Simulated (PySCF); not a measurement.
Constitutional and geometric isomers with formula C2H10Si2. Gas-phase values, no solvent. One relaxed conformer stands for each flexible species; it need not be the lowest. Strings in code marks are SMILES.

Quantity: vertical ionisation energy (energy after one electron is removed minus that of the parent at the parent's geometry), in eV.

Level 1: PBE-D3(BJ)/def2-TZVP // TPSSh-D3(BJ)/def2-TZVP (PySCF)
Level 2: minus the HOMO energy of HF/6-31G* // TPSSh-D3(BJ)/def2-TZVP (PySCF)
Level 3: minus the HOMO energy of HF/STO-3G // TPSSh-D3(BJ)/def2-TZVP (PySCF)
Level 4: HF/6-31G* // TPSSh-D3(BJ)/def2-TZVP (PySCF)

| species | level 1 | level 2 | level 3 | level 4 |
|---|---|---|---|---|
| `CC[SiH2][SiH3]` (C–C–Si–Si torsion 60°) | 9.60 | 10.58 | 8.46 | 9.42 |
| `[SiH3]CC[SiH3]` (Si–C–C–Si torsion 180°) | 9.62 | 10.88 | 8.97 | 9.61 |
| `C[SiH](C)[SiH3]` | 9.45 | 10.37 | 8.34 | 9.18 |
| `CC([SiH3])[SiH3]` | 9.90 | 11.20 | 9.22 | 9.66 |
| `C[SiH2][SiH2]C` (C–Si–Si–C torsion 180°) | 9.40 | 10.34 | 8.32 | 9.14 |
